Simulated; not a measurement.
Results of a calculation; reference values are marked as such.
All-electron atom: Pu56+ in [Kr] 5s2 (not the ground configuration). Code: a radial shooting solver on a logarithmic mesh with Libxc functionals. Model: Dirac Kohn-Sham, PBE, spin-unpolarised, spherical densities, point nucleus.

Unscreened Slater integrals over Kohn-Sham orbitals (cm^-1). Large and small components are both included. Empty in this configuration: 4d3/2.

F0(5s1/2,5s1/2): 408670
F0(5s1/2,4p3/2): 478490
G1(5s1/2,4p3/2): 52548
F0(5s1/2,4p1/2): 489000
G1(5s1/2,4p1/2): 50806
F0(5s1/2,4s1/2): 486660
G0(5s1/2,4s1/2): 39031
F0(5s1/2,4d3/2): 483990
G2(5s1/2,4d3/2): 54687
F0(4p3/2,4p3/2): 649250
F2(4p3/2,4p3/2): 333990
F0(4p3/2,4p1/2): 676920
G2(4p3/2,4p1/2): 327100
F0(4p3/2,4s1/2): 671220
G1(4p3/2,4s1/2): 437800
F0(4p3/2,4d3/2): 663110
F2(4p3/2,4d3/2): 333370
G1(4p3/2,4d3/2): 397590
G3(4p3/2,4d3/2): 258130
F0(4p1/2,4p1/2): 710870
F0(4p1/2,4s1/2): 703490
G1(4p1/2,4s1/2): 462970
F0(4p1/2,4d3/2): 694310
G1(4p1/2,4d3/2): 442300
F0(4s1/2,4s1/2): 697090
F0(4s1/2,4d3/2): 687830
G2(4s1/2,4d3/2): 336590
F0(4d3/2,4d3/2): 681280
F2(4d3/2,4d3/2): 343080

Time and hardware: the run behind this took 0.11 s of wall time on one thread (processor not recorded).
